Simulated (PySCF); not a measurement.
propan-2-ylcyclopropane (C6H12), SMILES CC(C)C1CC1.

Geometry: B3LYP-D3(BJ)/def2-SVP. Other conformers were not sampled.

Two levels are set side by side: PBE/def2-TZVP (PySCF) and B3LYP/def2-TZVP (PySCF). Same geometry, gas phase. Differences are taken from unrounded values.

| quantity | PBE |
|---|---|
| orbital gap (eV) | 6.99 |
| highest occupied level (eV) | -6.54 |
| lowest empty level (eV) | 0.45 |
| dipole moment (D) | 0.20 |
| mean polarisability (bohr³) | 73.3 |

Problem. These are the PBE values. What does B3LYP give? (The exact figures need the calculation; the answer reports its results.)

Solution. 
| quantity | B3LYP | PBE minus B3LYP |
|---|---|---|
| orbital gap (eV) | 8.53 | -1.54 |
| highest occupied level (eV) | -7.61 | 1.07 |
| lowest empty level (eV) | 0.93 | -0.47 |
| dipole moment (D) | 0.20 | 0.00 |
| mean polarisability (bohr³) | 71.6 | 1.7 |

PBE's occupied levels lie high since its potential decays too fast outside the molecule; exact exchange lowers them and widens the gap. Differences between two approximate levels are no errors against the true value.

Rough cost on one machine, each run with all the roots and properties that it gave: B3LYP against PBE within a factor of 2.
